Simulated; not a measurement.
Species: Rf IV. Configuration: [Rn] 5f14 7s1 (the NIST ground configuration). Calculated with a radial shooting solver on a logarithmic mesh with Libxc functionals: Dirac Kohn-Sham, BLYP, spin-unpolarised, spherical densities, finite nucleus; Fermi nuclear charge, rms radius 5.95 fm (estimated from 0.836 A^(1/3) + 0.57 fm).

Normalised radial functions P(r) = r R(r) (large component), r in bohr:

```
   r/bohr * 6p1/2, o 5f5/2 (the largest magnitude, 1.11, reaches the edge; | marks zero, & curves that meet)
  0.00066                             &
0.0009017                             o*
 0.001222                             o*
  0.00167                             o*
 0.002281                             o*
 0.003116                             o *
 0.004257                             o *
 0.005769                             o  *
 0.007882                             o  *
  0.01077                             o   *
  0.01471                             o    *
   0.0201                             o    *
  0.02724                             o   *
  0.03721                             |&
  0.05083                          *  | o
  0.06945                      *      |   o
  0.09412                       *     |      o
   0.1286                             |*          o
   0.1757                             |        *     o
     0.24                             |      *     o
   0.3278                       *     | o
   0.4443               &             |
    0.607   o                      *  |
   0.8293  o                          |                 *
    1.133         o                   |                         *
    1.548                  o          |                  *
    2.098                        o    |        *
    2.866                           o | *
    3.915                             &
    5.348                             &
    7.307                             &
```

6p1/2: eigenvalue -77.477 eV, 4 radial nodes at r = 0.0418, 0.126, 0.289, 0.635 bohr, <r> = 1.25 bohr, 90 % of the charge inside 1.80 bohr. 5f5/2: eigenvalue -46.883 eV, 1 radial node at r = 0.341 bohr, <r> = 0.923 bohr, 90 % of the charge inside 1.44 bohr.

Time and hardware: the run behind this took 0.26 s on one thread of Arm Neoverse N1. The host was shared, so the time is rough.
